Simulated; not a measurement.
Question: Coulomb parameter of the 5d shell of neutral tantalum in the model configuration [Xe] 4f14 5d1 6s2 6p2, as a second difference U = [E(n + 0.5) + E(n - 0.5) - 2 E(n)] / (0.5)^2 with all orbitals relaxed. "Bare": the charge of the atom changes with n. "Screened": the 6p shell takes up the change at fixed total charge, which measures U(5d,5d) + U(6p,6p) - 2 U(5d,6p). Method: scalar-relativistic Kohn-Sham, PBEsol, spin-unpolarised, spherical densities, finite nucleus; Fermi nuclear charge, rms radius 5.3507 fm; computed with a radial shooting solver on a logarithmic mesh with Libxc functionals. Estimate both.

Answer: U(bare) = 8.358 eV, U(screened by 6p) = 1.891 eV, against the Slater integral F0(5d,5d) = 12.723 eV with frozen orbitals. The step up makes a negative ion, whose loosely bound charge lowers the bare value.

Timing: 5 timed runs behind this took 0.17 to 0.32 s of wall time each (median 0.25 s), on one thread (processor not recorded).
